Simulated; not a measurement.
The numbers below are computed, except where a source is named.
All-electron atom: Bh76+ in [Ar] 3d10 4s2 4p1 (the NIST ground configuration).

Level of theory: Dirac Kohn-Sham, BLYP, spin-unpolarised, spherical densities, finite nucleus; open shells fill j = l - 1/2 first; Fermi nuclear charge, rms radius 5.97 fm (estimated from 0.836 A^(1/3) + 0.57 fm) (a radial shooting solver on a logarithmic mesh with Libxc functionals).

Energy parts (Ry):
| part | energy |
|---|---|
| total | -72210.2055 |
| kinetic | 101842.2969 |
| electron-nucleus | -183205.6096 |
| Hartree | 10001.6189 |
| exchange-correlation | -848.5117 |

Orbitals (lengths in bohr, moments of r in powers of bohr; r(90%) holds 90 % of the orbital's charge):
[
 {"orbital": "1s1/2", "occ.": "2", "eigenvalue (Ry)": "-12842.11", "<1/r>": "166.2", "r(90%)": "0.0202"},
 {"orbital": "2s1/2", "occ.": "2", "eigenvalue (Ry)": "-2866.806", "<1/r>": "43.89", "r(90%)": "0.0705"},
 {"orbital": "2p1/2", "occ.": "2", "eigenvalue (Ry)": "-2800.028", "<1/r>": "44.20", "r(90%)": "0.0598"},
 {"orbital": "2p3/2", "occ.": "4", "eigenvalue (Ry)": "-2180.240", "<1/r>": "27.29", "r(90%)": "0.0764"},
 {"orbital": "3s1/2", "occ.": "2", "eigenvalue (Ry)": "-1027.555", "<1/r>": "15.87", "r(90%)": "0.169"},
 {"orbital": "3p1/2", "occ.": "2", "eigenvalue (Ry)": "-996.8684", "<1/r>": "15.85", "r(90%)": "0.161"},
 {"orbital": "3p3/2", "occ.": "4", "eigenvalue (Ry)": "-842.3519", "<1/r>": "11.34", "r(90%)": "0.189"},
 {"orbital": "3d3/2", "occ.": "4", "eigenvalue (Ry)": "-796.3993", "<1/r>": "11.20", "r(90%)": "0.166"},
 {"orbital": "3d5/2", "occ.": "6", "eigenvalue (Ry)": "-767.8802", "<1/r>": "10.46", "r(90%)": "0.174"},
 {"orbital": "4s1/2", "occ.": "2", "eigenvalue (Ry)": "-508.5771", "<1/r>": "7.571", "r(90%)": "0.321"},
 {"orbital": "4p1/2", "occ.": "1", "eigenvalue (Ry)": "-494.7570", "<1/r>": "7.515", "r(90%)": "0.317"},
 {"orbital": "4p3/2", "occ.": "0", "eigenvalue (Ry)": "-439.4306", "<1/r>": "5.907", "r(90%)": "0.356"},
 {"orbital": "4d3/2", "occ.": "0", "eigenvalue (Ry)": "-419.5500", "<1/r>": "5.787", "r(90%)": "0.342"},
 {"orbital": "4d5/2", "occ.": "0", "eigenvalue (Ry)": "-408.9873", "<1/r>": "5.515", "r(90%)": "0.352"},
 {"orbital": "5s1/2", "occ.": "0", "eigenvalue (Ry)": "-303.5379", "<1/r>": "4.345", "r(90%)": "0.531"},
 {"orbital": "5p1/2", "occ.": "0", "eigenvalue (Ry)": "-296.6896", "<1/r>": "4.315", "r(90%)": "0.530"},
 {"orbital": "5p3/2", "occ.": "0", "eigenvalue (Ry)": "-271.4137", "<1/r>": "3.559", "r(90%)": "0.581"}
]

The highest occupied level is 4p1/2 at -6731.5 eV. The electron density at the nucleus is 2.245e+07 e/bohr^3. For comparison, the ionisation energy in NIST's Atomic Spectra Database is 6760 eV (theoretical). In exact Kohn-Sham theory the highest level is minus the ionisation energy, but local and semilocal functionals leave it too shallow, through self-interaction and a potential that decays too fast; potentials with the right tail come closer.

Beside tabulated values, note that spin-unpolarised runs miss the spin-polarisation part of the exchange energy of open shells.

Run time: the calculation behind this took 0.12 s (wall time) on one thread (processor not recorded).
